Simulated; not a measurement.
Values are calculated unless marked as measured or tabulated.
All-electron atom: Hs I in [Rn] 5f13 6d6 7s2 7p1 (not the ground configuration). Code: a radial shooting solver on a logarithmic mesh with Libxc functionals. Model: scalar-relativistic Kohn-Sham, LDA (Slater exchange, Perdew-Wang correlation), spin-polarised, spherical densities, finite nucleus; open shells are filled with parallel spins first (spin-orbit coupling, left out, can overturn this in heavy ions); Fermi nuclear charge, rms radius 5.97 fm (estimated from 0.836 A^(1/3) + 0.57 fm).

Radial electron density D(r) = 4 pi r^2 rho(r):

```
   r/bohr * D(r) (the largest magnitude, 223, reaches the edge; | marks zero)
 0.002439 |                            *
 0.002862 |                                *
 0.003386 |                                   *
 0.004005 |                                     *
   0.0047 |                                       *
  0.00556 |                                        *
 0.006577 |                                        *
 0.007718 |                                       *
  0.00913 |                                     *
   0.0108 |                                   *
  0.01267 |                                  *
  0.01499 |                                   *
  0.01774 |                                      *
  0.02081 |                                          *
  0.02462 |                                                *
  0.02912 |                                                     *
  0.03418 |                                                      *
  0.04043 |                                                   *
  0.04782 |                                              *
  0.05612 |                                           *
  0.06639 |                                            *
  0.07853 |                                                 *
  0.09216 |                                                     *
    0.109 |                                                   *
    0.129 |                                           *
   0.1513 |                                    *
    0.179 |                                    *
   0.2118 |                                        *
   0.2485 |                                       *
    0.294 |                               *
   0.3478 |                    *
   0.4081 |                *
   0.4828 |                *
   0.5711 |               *
   0.6702 |             *
   0.7928 |         *
   0.9378 |      *
    1.101 |    *
    1.302 |   *
     1.54 |  *
    1.807 | *
    2.138 |*
    2.529 |*
    2.968 *
    3.511 *
    4.153 *
    4.873 *
    5.765 *
    6.819 *
    8.003 *
    9.467 *
     11.2 *
    13.14 *
```

D(r) has 5 maxima, at r = 0.00588, 0.0331, 0.0952, 0.226, 0.515 bohr, and minima at 0.0131, 0.0584, 0.164, 0.439 bohr, inside which lie 1.78, 10.54, 30.35, 63.02 electrons.

Timing: the calculation behind this took 0.28 s on one thread (processor not recorded).
